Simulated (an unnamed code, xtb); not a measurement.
## Ligand exchange: C3H8BCl + CH8OSi2 → C3H9BO + CH7ClSi2

Species: C3H8BCl `CC(C)BCl`, singlet; CH8OSi2 `C[SiH2][SiH2]O`, singlet; C3H9BO `CC(C)BO`, singlet; CH7ClSi2 `C[SiH2][SiH2]Cl`, singlet. The partners trade Cl for OH: B–Cl and Si–OH bonds give way to B–OH and Si–Cl.

Shapes, held fixed at every level: PBE0-D4/def2-TZVP. Flexible molecules stand in one conformer, not always the lowest. Programs: unnamed code, xtb 6.7.1. Electronic energies: no zero-point or thermal term.

```tsv
level	kind	ΔE (kJ/mol)	less CCSD(T)/CBS estimate
GFN0-xTB	semi-empirical	-101.8	-47.5
HF/def2-TZVPP	Hartree–Fock	-56.0	-1.7
r2SCAN-D4/def2-TZVPP	meta-GGA	-54.6	-0.3
wB97M-V/def2-TZVPP	range-separated hybrid	-56.7	-2.4
wB97X-V/def2-TZVPP	range-separated hybrid	-55.2	-0.9
B2PLYP/def2-TZVPP	double hybrid	-55.1	-0.8
CCSD(T)/def2-TZVPP	coupled cluster or CI	-53.4	+0.9
CCSD(T)/CBS estimate	coupled cluster or CI	-54.3	0.0
```

The highest level, CCSD(T)/CBS estimate, gives ΔE = -54.3 kJ/mol; the levels span -101.8 to -53.4. The column of differences is taken from that level and isn't an error. No measured value is set beside it here. The CBS estimate extrapolates MP2 from def2-TZVPP and def2-QZVPP and adds CCSD(T) − MP2 in the triple-zeta set, cores frozen.

The unnamed code was a development build.
